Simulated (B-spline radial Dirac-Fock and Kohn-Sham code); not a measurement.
# Relativistic shifts of the levels of U¹⁶⁺

System: the U¹⁶⁺ ion, 1s2 2s2 2p6 3s2 3p6 3d10 4s2 4p6 4d10 4f14 5s2 5p6 5d8.

Both columns are ΔSCF binding energies of the configuration average from a radial B-spline solver: non-relativistic Hartree-Fock with a point nucleus, and Dirac-Fock with a finite nucleus and the Coulomb interaction alone, averaged over the two j levels with weights 2j+1.

```csv
shell,Hartree-Fock (eV),Dirac-Fock (eV),shift (eV),shift (%)
1s,101352.5,116641.3,+15288.86,+15.08
2s,17958.0,22177.3,+4219.35,+23.50
2p,17357.5,18811.6,+1454.07,+8.38
3s,4800.6,5887.7,+1087.05,+22.64
3p,4507.9,4926.2,+418.30,+9.28
4s,1460.5,1757.7,+297.22,+20.35
4p,1324.4,1434.5,+110.14,+8.32
4f,722.2,687.3,-34.84,-4.82
5s,540.1,617.2,+77.09,+14.27
5p,482.8,509.3,+26.50,+5.49
5d,382.9,379.8,-3.16,-0.82
```

Relativity binds 1s, 2s, 2p, 3s, 3p, 4s, 4p, 5s, 5p more strongly, among those listed most of all 2s in relative terms, and 4f, 5d more weakly, because the contracted s and p shells screen the nucleus better.

Values without a named source are computed, but for edge energies of neutral atoms, which are taken from tables.
